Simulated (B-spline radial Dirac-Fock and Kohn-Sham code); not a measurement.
Relativistic shifts of the levels of Th³¹⁺

System: thorium as Th³¹⁺ in the configuration 1s2 2s2 2p6 3s2 3p6 3d10 4s2 4p6 4d10 4f13.

Both columns are ΔSCF binding energies of the configuration average from a radial finite-basis atomic code: non-relativistic Hartree-Fock with a point nucleus, and Dirac-Fock with a finite nucleus and the Coulomb interaction alone, averaged over the two j levels with weights 2j+1.

```tsv
shell	Hartree-Fock (eV)	Dirac-Fock (eV)	shift (eV)	shift (%)
1s	97481.7	111297.7	+13815.95	+14.17
2s	17713.2	21524.7	+3811.44	+21.52
2p	17131.1	18453.4	+1322.34	+7.72
3s	5144.5	6136.9	+992.41	+19.29
3p	4862.5	5253.8	+391.23	+8.05
3d	4343.0	4333.0	-9.96	-0.23
4s	1937.5	2222.9	+285.40	+14.73
4p	1806.8	1921.9	+115.07	+6.37
4d	1565.9	1571.5	+5.54	+0.35
4f	1237.0	1218.3	-18.76	-1.52
```

Relativity binds 1s, 2s, 2p, 3s, 3p, 4s, 4p, 4d more strongly, among those listed most of all 2s in relative terms, and 3d, 4f more weakly, because the contracted s and p shells screen the nucleus better.

Values without a named source are computed, but for edge energies of neutral atoms, which are taken from tables.
